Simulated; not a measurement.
The germanium ion Ge30+, configuration 1s1 2p1 (not the ground configuration).

All-electron calculation, scalar-relativistic Kohn-Sham, OLYP, spin-polarised, spherical densities, finite nucleus; open shells are filled with parallel spins first; Fermi nuclear charge, rms radius 4.0742 fm. Program: a radial shooting solver on a logarithmic mesh with Libxc functionals.

Energy parts (eV):
| part | energy |
|---|---|
| total | -17436.578 |
| kinetic | 17873.525 |
| electron-nucleus | -35509.460 |
| Hartree | 564.551 |
| exchange-correlation | -365.195 |

Orbitals (lengths in bohr, moments of r in powers of bohr; <r^-3> diverges for s and p1/2):
| orbital | occ. | eigenvalue (eV) | <r^-3> | <r^4> |
|---|---|---|---|---|
| 1s up | 1 | -13722.45 | - | 0.00002069 |
| 2s up | 0 | -3316.833 | - | 0.002777 |
| 2p up | 1 | -3250.017 | 1369 | 0.001727 |
| 3p up | 0 | -1422.503 | 400.2 | 0.05106 |

The highest occupied level is 2p up at -3250.0 eV. The configuration is held as typed, so some empty levels lie below it. The electron density at the nucleus is 1.482e+04 e/bohr^3 (large components only). The density falls to 0.001 e/bohr^3 at r = 0.55 bohr. Summed over all electrons, <r^2> = 0.03313 bohr^2, which gives a Langevin (diamagnetic) susceptibility term of -0.0262 x 10^-6 cm^3/mol. Spin moment in Bohr magnetons: 2.

Cost: the calculation behind this took 0.04 s of wall time on one thread (processor not recorded).
